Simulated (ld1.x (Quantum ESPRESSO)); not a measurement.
# Tb PAW: all-electron and pseudo phase curves

```json
{
  "Element": "terbium (Tb)",
  "Generator": "ld1.x (Quantum ESPRESSO) 7.5",
  "Type": "PAW",
  "Functional": "BLYP",
  "Relativity": "scalar-relativistic",
  "Frozen core": "[Kr] 4d10",
  "Valence charge": "19",
  "Reference configuration": "4f9 5s2 5p6 5d0 6s2 6p0",
  "Partial waves": "5s (bound): rcut 1.70, rcutus 1.75 bohr; 6s (bound): rcut 1.70, rcutus 1.75 bohr; 5p (bound): rcut 2.10, rcutus 2.70 bohr; 6p (bound, empty): rcut 2.10, rcutus 2.70 bohr; 5d (bound, empty): rcut 3.60, rcutus 4.25 bohr; 5d channel at 0.5 Ry: rcut 3.60, rcutus 4.25 bohr; 4f (bound): rcut 0.65, rcutus 0.75 bohr; 4f channel at 2.95 Ry: rcut 0.65, rcutus 0.75 bohr",
  "Local potential": "all-electron potential smoothed inside 0.65 bohr (lloc = -1)",
  "Core correction": "Bessel-smoothed model core inside 0.70 bohr",
  "Augmentation charge": "PSQ, inside the norm-conserving radii"
}
```

The phase is arctan(r·u′/u) with u = r·R(r), unwrapped; energies in Ry, scanned from -5 to 5 Ry. A pole is an energy at which the radial function vanishes at the test radius. The pseudo phase is shifted by a multiple of π to meet the all-electron one at the reference energy, and phase errors are pseudo minus all-electron; the curves can meet again beyond the range given. Levels narrower than the energy grid can be missing from the lists of poles.

```csv
channel,radius (bohr),reference energy (Ry),"poles, all-electron","poles, pseudo",unbroken range about the reference energy with phases within 0.05 rad,phase error 1 Ry above the reference energy (rad)
s,4.63,-0.26,"0.14, 2.73","0.14, 1.58, 2.82",below 1.1,-0.003
p,4.63,-0.08,"0.70, 3.50","0.69, 3.09",below 1.5,-0.005
d,4.63,-0.09,"0.06, 1.83, 4.88","-3.53, 0.02, 1.09",-0.1 to -0.1,-0.553
f,4.63,-0.21,"1.43, 3.67","1.43, 3.67",the whole range,-0.000
```

The ghost test of this file was not conclusive. Its overlap operator is not positive definite in a basis up to 400 Ry (lowest eigenvalue s -0.25, p -1.38, d -11.21), so the file is unfit for use: the generalised eigenproblem breaks down once the basis is large enough, and its test numbers describe a broken file.

Phases in the s channel:

```json
{"E (Ry)": "-5.00", "all-electron": "1.471", "pseudo": "1.471"}
{"E (Ry)": "-4.48", "all-electron": "1.464", "pseudo": "1.464"}
{"E (Ry)": "-3.96", "all-electron": "1.457", "pseudo": "1.457"}
{"E (Ry)": "-3.44", "all-electron": "1.449", "pseudo": "1.449"}
{"E (Ry)": "-2.92", "all-electron": "1.436", "pseudo": "1.436"}
{"E (Ry)": "-2.40", "all-electron": "1.419", "pseudo": "1.419"}
{"E (Ry)": "-1.88", "all-electron": "1.394", "pseudo": "1.394"}
{"E (Ry)": "-1.36", "all-electron": "1.350", "pseudo": "1.350"}
{"E (Ry)": "-0.84", "all-electron": "1.234", "pseudo": "1.234"}
{"E (Ry)": "-0.32", "all-electron": "-0.378", "pseudo": "-0.379"}
{"E (Ry)": "0.20", "all-electron": "-1.601", "pseudo": "-1.602"}
{"E (Ry)": "0.72", "all-electron": "-1.814", "pseudo": "-1.817"}
{"E (Ry)": "1.24", "all-electron": "-2.943", "pseudo": "-3.193"}
{"E (Ry)": "1.76", "all-electron": "-4.484", "pseudo": "-7.503"}
{"E (Ry)": "2.28", "all-electron": "-4.648", "pseudo": "-7.776"}
{"E (Ry)": "2.80", "all-electron": "-4.720", "pseudo": "-7.852"}
{"E (Ry)": "3.32", "all-electron": "-4.779", "pseudo": "-7.909"}
{"E (Ry)": "3.84", "all-electron": "-4.871", "pseudo": "-7.985"}
{"E (Ry)": "4.36", "all-electron": "-5.276", "pseudo": "-8.213"}
{"E (Ry)": "4.88", "all-electron": "-7.506", "pseudo": "-10.399"}
```

Run time: the calculation behind this took 3 s (wall time) on one thread (processor not recorded).
